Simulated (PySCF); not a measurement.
**Atomic charges against the basis set**

Compound: Al2BrF2H3.
Numbering: `[Br:1][AlH-:2]1[F+:3][AlH2-:4][F+:5]1` (hydrogens: H6 on Al2; H7, H8 on Al4)

Cartesian coordinates in Å at the PBE0-D3(BJ)/def2-SVP level; atoms count from 1:
```xyz
8
Al2BrF2H3 angstrom
Br     2.9403    0.4770    0.3702
Al     0.8525    1.0508   -0.2221
F     -0.3062    0.4328    1.0491
Al    -1.0272   -1.0294    0.1628
F      0.0977   -0.3394   -1.1411
H      0.4255    2.4448   -0.7882
H     -0.4097   -2.3555    0.7424
H     -2.5174   -0.7019   -0.2259
```

PBE0 throughout (PySCF), one geometry, spherical d and f functions. Geometry: PBE0-D3(BJ)/def2-SVP; no solvent, vibrations or thermal averaging. The calculation is non-relativistic, for bromine too. Atoms taken as equivalent share a column and are averaged.

Mulliken charges (e):

```json
{"basis": "STO-3G", "functions": "49", "Br1": "-0.344", "Al2": "+0.771", "F3/F5": "-0.248", "Al4": "+0.741", "H6": "-0.212", "H7": "-0.227", "H8": "-0.232"}
{"basis": "pcSseg-0", "functions": "75", "Br1": "-0.397", "Al2": "+1.144", "F3/F5": "-0.544", "Al4": "+1.081", "H6": "-0.228", "H7": "-0.253", "H8": "-0.260"}
{"basis": "6-31G", "functions": "77", "Br1": "-0.292", "Al2": "+0.941", "F3/F5": "-0.531", "Al4": "+0.919", "H6": "-0.148", "H7": "-0.175", "H8": "-0.181"}
{"basis": "6-31G*", "functions": "102", "Br1": "-0.276", "Al2": "+0.768", "F3/F5": "-0.440", "Al4": "+0.652", "H6": "-0.071", "H7": "-0.094", "H8": "-0.100"}
{"basis": "cc-pVDZ", "functions": "106", "Br1": "-0.212", "Al2": "+0.657", "F3/F5": "-0.377", "Al4": "+0.589", "H6": "-0.084", "H7": "-0.095", "H8": "-0.100"}
{"basis": "def2-SVP", "functions": "111", "Br1": "-0.306", "Al2": "+0.851", "F3/F5": "-0.415", "Al4": "+0.766", "H6": "-0.141", "H7": "-0.166", "H8": "-0.173"}
{"basis": "aug-cc-pVDZ", "functions": "163", "Br1": "-0.251", "Al2": "+0.591", "F3/F5": "-0.427", "Al4": "-0.022", "H6": "+0.200", "H7": "+0.171", "H8": "+0.166"}
{"basis": "def2-TZVP", "functions": "202", "Br1": "-0.249", "Al2": "+0.586", "F3/F5": "-0.283", "Al4": "+0.490", "H6": "-0.075", "H7": "-0.090", "H8": "-0.095"}
{"basis": "cc-pVTZ", "functions": "213", "Br1": "-0.207", "Al2": "+0.572", "F3/F5": "-0.297", "Al4": "+0.524", "H6": "-0.089", "H7": "-0.101", "H8": "-0.106"}
```

IAO charges (e):

```json
{"basis": "STO-3G", "functions": "49", "Br1": "-0.291", "Al2": "+0.937", "F3/F5": "-0.409", "Al4": "+0.996", "H6": "-0.264", "H7": "-0.278", "H8": "-0.283"}
{"basis": "pcSseg-0", "functions": "75", "Br1": "-0.260", "Al2": "+0.903", "F3/F5": "-0.481", "Al4": "+0.864", "H6": "-0.179", "H7": "-0.181", "H8": "-0.185"}
{"basis": "6-31G", "functions": "77", "Br1": "-0.251", "Al2": "+0.889", "F3/F5": "-0.490", "Al4": "+0.852", "H6": "-0.165", "H7": "-0.170", "H8": "-0.174"}
{"basis": "6-31G*", "functions": "102", "Br1": "-0.295", "Al2": "+0.985", "F3/F5": "-0.508", "Al4": "+0.924", "H6": "-0.197", "H7": "-0.199", "H8": "-0.202"}
{"basis": "cc-pVDZ", "functions": "106", "Br1": "-0.283", "Al2": "+0.971", "F3/F5": "-0.507", "Al4": "+0.918", "H6": "-0.195", "H7": "-0.197", "H8": "-0.200"}
{"basis": "def2-SVP", "functions": "111", "Br1": "-0.288", "Al2": "+0.985", "F3/F5": "-0.505", "Al4": "+0.936", "H6": "-0.206", "H7": "-0.207", "H8": "-0.210"}
{"basis": "aug-cc-pVDZ", "functions": "163", "Br1": "-0.290", "Al2": "+0.985", "F3/F5": "-0.513", "Al4": "+0.929", "H6": "-0.197", "H7": "-0.199", "H8": "-0.202"}
{"basis": "def2-TZVP", "functions": "202", "Br1": "-0.295", "Al2": "+1.006", "F3/F5": "-0.518", "Al4": "+0.949", "H6": "-0.206", "H7": "-0.207", "H8": "-0.210"}
{"basis": "cc-pVTZ", "functions": "213", "Br1": "-0.294", "Al2": "+0.999", "F3/F5": "-0.516", "Al4": "+0.941", "H6": "-0.203", "H7": "-0.204", "H8": "-0.208"}
```

Which scheme is steadiest as the basis changes?

Largest range over the bases for any column: IAO 0.14 e, Mulliken 1.10 e. IAO charges move least and Mulliken charges most, counted in e. Without the minimal STO-3G basis the ranges are IAO 0.12, Mulliken 1.10 e.

How much do the charges still move between the two largest bases, def2-TZVP and cc-pVTZ?

At most, over all atoms: Mulliken 0.043 e, IAO 0.007 e.

What do the same runs give for the total energy, the frontier levels and the dipole moment?

| basis | energy (Eh) | HOMO (eV) | LUMO (eV) | μ (D) |
| --- | --- | --- | --- | --- |
| STO-3G | -3223.2719 | -4.67 | 5.28 | 2.53 |
| pcSseg-0 | -3256.1696 | -8.75 | -0.61 | 1.95 |
| 6-31G | -3259.5393 | -8.68 | -0.72 | 2.04 |
| 6-31G* | -3259.6964 | -8.59 | -0.57 | 1.55 |
| cc-pVDZ | -3260.0100 | -8.59 | -0.64 | 1.25 |
| def2-SVP | -3259.4196 | -8.59 | -0.49 | 1.28 |
| aug-cc-pVDZ | -3260.0324 | -8.67 | -0.94 | 1.32 |
| def2-TZVP | -3260.1456 | -8.67 | -0.77 | 1.26 |
| cc-pVTZ | -3260.1794 | -8.66 | -0.78 | 1.28 |

The dipole is fixed by the density alone, so its range of 1.28 D shows that the density itself changes with the basis, not only its division among atoms.

Run times: 9 timed runs behind this (inputs of 8 atoms) took 3.3 to 40 s of wall time each (median 14 s), on one thread of Arm Neoverse N1 or Arm Neoverse V2. For example: PBE0/STO-3G NMR shielding, 3.3 s; PBE0/pcSseg-0 NMR shielding, 8.6 s; PBE0/def2-SVP NMR shielding, 14 s; PBE0/cc-pVDZ NMR shielding, 15 s; PBE0/aug-cc-pVDZ NMR shielding, 25 s; PBE0/cc-pVTZ NMR shielding, 40 s. Each time covers all that its run computed. The hosts were shared with other jobs, which can slow a run.
